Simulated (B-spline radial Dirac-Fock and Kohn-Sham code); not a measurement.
# Scattering functions of Cf⁹³⁺

System: Cf⁹³⁺, configuration [He] 2s2 2p1.

These are calculated numbers from a radial B-spline solver; the model is configuration-average Dirac-Fock orbitals. f₀ is the Fourier transform of the spherical electron density, S the Waller-Hartree incoherent function, and s = sin θ/λ.

```
s (Å⁻¹)     f₀      S
      0  5.000  0.000
   0.05  5.000  0.000
    0.1  4.999  0.001
   0.15  4.998  0.003
    0.2  4.997  0.004
   0.25  4.996  0.007
    0.3  4.994  0.010
   0.35  4.992  0.014
    0.4  4.989  0.018
   0.45  4.987  0.022
    0.5  4.983  0.028
    0.6  4.976  0.040
    0.7  4.967  0.054
    0.8  4.958  0.070
    0.9  4.946  0.089
      1  4.934  0.109
    1.1  4.920  0.132
    1.2  4.905  0.156
    1.4  4.872  0.210
    1.6  4.834  0.272
    1.8  4.792  0.340
      2  4.745  0.414
    2.5  4.611  0.621
      3  4.456  0.852
    3.5  4.285  1.097
      4  4.101  1.347
      5  3.716  1.832
      6  3.332  2.260
```

f₀ starts at the number of electrons, 5. The sum of ⟨r²⟩ over the electrons is 0.009051 bohr².
